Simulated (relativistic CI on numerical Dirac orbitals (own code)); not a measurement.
Radial parameters of Fr²⁸⁺

These numbers are calculated, not measured: Dirac-Coulomb-Breit CI, KLI orbitals optimised for each configuration, QED by a radiative potential, unscaled Slater integrals (own radial code, finite nucleus).

Slater integrals F^k, G^k are unscaled and averaged over j, outside the closed core [Ar] 3d10; ζ comes from projecting the Hamiltonian with its Breit term on Σ l·s of the shell.

- 4s2 4p6 4d10 4f13: ζ(4f) = 18052 cm⁻¹; <r>(4f) = 0.3729, <r^2>(4f) = 0.1609 (bohr units).
- 4s2 4p6 4d10 4f12 5s: F^2(4f,4f) = 279850, F^4(4f,4f) = 181390, F^6(4f,4f) = 132310, ζ(4f) = 18421, G^3(4f,5s) = 41413 cm⁻¹; <r>(4f) = 0.3699, <r^2>(4f) = 0.1583, <r>(5s) = 0.6651, <r^2>(5s) = 0.4928 (bohr units).
- 4s2 4p6 4d10 4f11 5s2: F^2(4f,4f) = 282640, F^4(4f,4f) = 183330, F^6(4f,4f) = 133760, ζ(4f) = 18795 cm⁻¹; <r>(4f) = 0.3669, <r^2>(4f) = 0.1556 (bohr units).

Averages of the first 10 configurations, taken without configuration mixing, which lowers the lowest level and can move excited configurations by several eV; other configurations of the list can lie among them:

```csv
Configuration,Parity,States,Average energy above the lowest level (eV)
4s2 4p6 4d10 4f13,odd,14,3.4
4s2 4p6 4d10 4f12 5s,even,182,119.3
4s2 4p6 4d10 4f11 5s2,odd,364,246.3
4s2 4p6 4d9 4f14,even,10,332.5
4s2 4p6 4d10 4f12 5p,odd,546,214.0
4s2 4p6 4d10 4f11 5s 5p,even,4368,337.7
4s2 4p6 4d10 4f11 5p2,odd,5460,435.8
4s2 4p6 4d10 4f12 5d,even,910,331.2
4s2 4p6 4d10 4f11 5s 5d,odd,7280,457.9
4s2 4p5 4d10 4f14,odd,6,646.4
```

The calculation behind this needed 1.7 s (wall time) on one thread (processor not recorded).
